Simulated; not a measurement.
Reactions of CH$_{6}$AlBOS (`OC[BH][AlH][SH]`).

Computed with an electronic-structure code on PBE0-D4/def2-TZVP structures; ΔE is electronic, products minus reactants. CCSD(T)/CBS adds triple-zeta CCSD(T) − MP2 to the extrapolated MP2 energy (def2 sets, frozen cores). This one scheme is used for every species, atoms too. DFT in def2-TZVPP. No spin–orbit coupling; open shells (•) take unrestricted orbitals. Spin–orbit coupling would lower the free atoms: a little for Al, B, C, O, S. Bonds to Br, Ga are less sure, by a few kJ/mol each and by 10 to 20 or more in all where they break to atoms, as the def2 sets lack core-valence functions. Scalar relativity is left out up to krypton. Each species was taken in one conformer, which may not be the lowest. Close contacts that the SMILES don't draw, and that count in the energies: B···O 1.69 Å in `OC[BH][AlH][SH]`; O···B 1.68 Å in `BCO`; O···Ga 2.46 Å in `[CH3][GaH][BH]CO`; B···O 1.69 Å in `OCBBCl`.

```tsv
reaction	r2SCAN-D4 (kcal/mol)	PBE0-D4 (kcal/mol)	CCSD(T)/CBS(def2) (kcal/mol)
`OC[BH][AlH][SH]` + H₂ → `BCO` + `[AlH2][SH]`	-9.4	-9.0	-10.4
`OC[BH][AlH][SH]` + `[CH3][GaH][SiH3]` → `[CH3][GaH][BH]CO` + `[SiH3][AlH][SH]`	-4.0	-3.3	-5.1
`OC[BH][AlH][SH]` + CH₃NH₂ → `C[NH][AlH][SH]` + `BCO`	-27.8	-25.1	-28.1
`OC[BH][AlH][SH]` + `F[SiH](Cl)Cl` → `OC[BH][AlH2]` + `F[Si](S)(Cl)Cl`	18.3	17.4	17.6
`OC[BH][AlH][SH]` → Al• + B• + C• + 6 H• + O• + S•	883.2	877.6	875.5
`OC[BH][AlH][SH]` + HBr → `OCBBr` + `[AlH2][SH]`	-28.6	-27.6	-29.5
`OC[BH][AlH][SH]` + `CC(C)BCl` → `OCBBCl` + `C[CH](C)[AlH][SH]`	1.9	2.7	2.4
`OC[BH][AlH][SH]` + `N=C(O)F` → `OCBF` + `N=[C](O)[AlH][SH]`	-45.2	-43.7	-49.8
`OC[BH][AlH][SH]` + `NCF` → `FC[NH][AlH][SH]` + `BCO`	-26.2	-23.6	-26.8
`OC[BH][AlH][SH]` + HCl → `OCBCl` + `[AlH2][SH]`	-30.7	-29.5	-30.6
```

Largest T1 diagnostic: 0.018, for Al•.

Wall-clock times of runs on species here (2 to 14 atoms): PBE0-D4/def2-TZVPP single point (24 runs), 0.05 to 7.5 s each on 2 to 4 threads, plus one NVIDIA H100 GPU for one of the runs; PBE0-D4/def2-TZVP vibrational analysis (18 runs), 0.15 s to 5.3 min each on 2 to 4 threads. They ran on various AMD EPYC and Arm Neoverse processors (where recorded). Some hosts and some GPUs were shared, and the program was a development build.
